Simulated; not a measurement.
Results of a calculation; reference values are marked as such.
Question: Neutral darmstadtium: order these configurations by energy. Level of theory: Dirac Kohn-Sham, PBE, spin-unpolarised, spherical densities, finite nucleus; Fermi nuclear charge, rms radius of each element as measured or else 0.836 A^(1/3) + 0.57 fm (a radial shooting solver on a logarithmic mesh with Libxc functionals). Sub-shells are occupied by j as written (lower j first in brackets). [Rn] 5f14 6d(3/2: 3, 5/2: 4) 7s2 7p(1/2: 1, 3/2: 0); [Rn] 5f14 6d(3/2: 3, 5/2: 5) 7s1 7p(1/2: 1, 3/2: 0); [Rn] 5f14 6d(3/2: 3, 5/2: 5) 7s2; [Rn] 5f14 6d(3/2: 4, 5/2: 3) 7s2 7p(1/2: 1, 3/2: 0); [Rn] 5f14 6d(3/2: 4, 5/2: 4) 7s1 7p(1/2: 1, 3/2: 0); [Rn] 5f14 6d(3/2: 4, 5/2: 4) 7s2; [Rn] 5f14 6d(3/2: 4, 5/2: 5) 7s1.

Answer: From the lowest, in eV above it: [Rn] 5f14 6d(3/2: 4, 5/2: 4) 7s2 0.000; [Rn] 5f14 6d(3/2: 3, 5/2: 5) 7s2 2.505; [Rn] 5f14 6d(3/2: 4, 5/2: 5) 7s1 3.018; [Rn] 5f14 6d(3/2: 4, 5/2: 3) 7s2 7p(1/2: 1, 3/2: 0) 3.539; [Rn] 5f14 6d(3/2: 4, 5/2: 4) 7s1 7p(1/2: 1, 3/2: 0) 6.004; [Rn] 5f14 6d(3/2: 3, 5/2: 4) 7s2 7p(1/2: 1, 3/2: 0) 6.192; [Rn] 5f14 6d(3/2: 3, 5/2: 5) 7s1 7p(1/2: 1, 3/2: 0) 8.560.

Cost: 7 timed runs behind this took 0.17 to 2.7 s of wall time each (median 0.19 s), on one thread (processor not recorded).
